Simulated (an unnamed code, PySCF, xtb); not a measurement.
Lewis adduct: BFH2 (SMILES BF) (first 4 atoms) with H2O (SMILES O); geometry from B3LYP-D3(BJ)/def2-TZVP, rigid monomers moved along the line of their centres of mass till B1···O5 is 1.61 Å.
(charge 0, multiplicity 1):
```xyz
7

B     -0.32078     0.54307     1.32238
F     -0.58586    -0.69213     0.77600
H      0.71386     1.04777     0.98143
H     -1.28113     1.23265     1.53136
O      0.05203     0.09330     2.82618
H      0.79681    -0.52413     2.80010
H     -0.69593    -0.38460     3.21187
```

Interaction energies are E(AB) − E(A) − E(B) at the monomers' geometry in the complex; basis-set methods are counterpoise corrected.

Rows in 6-31G* carry no dispersion term and start afresh at each structure (6-31G* with six Cartesian d functions).

Run with the unnamed code with Gaussian orbitals; PySCF for 6-31G* rows; xtb for the GFN methods.

Task: One of these levels gives -8.64 kcal/mol for the interaction energy. Which?
A) GFN1-xTB
B) HF/6-31G*
C) PBE/def2-TZVPPD
D) HF/aug-cc-pVDZ

Result: D, HF/aug-cc-pVDZ. The others give -18.34 (GFN1-xTB), -10.49 (HF/6-31G*), -14.60 (PBE/def2-TZVPPD)
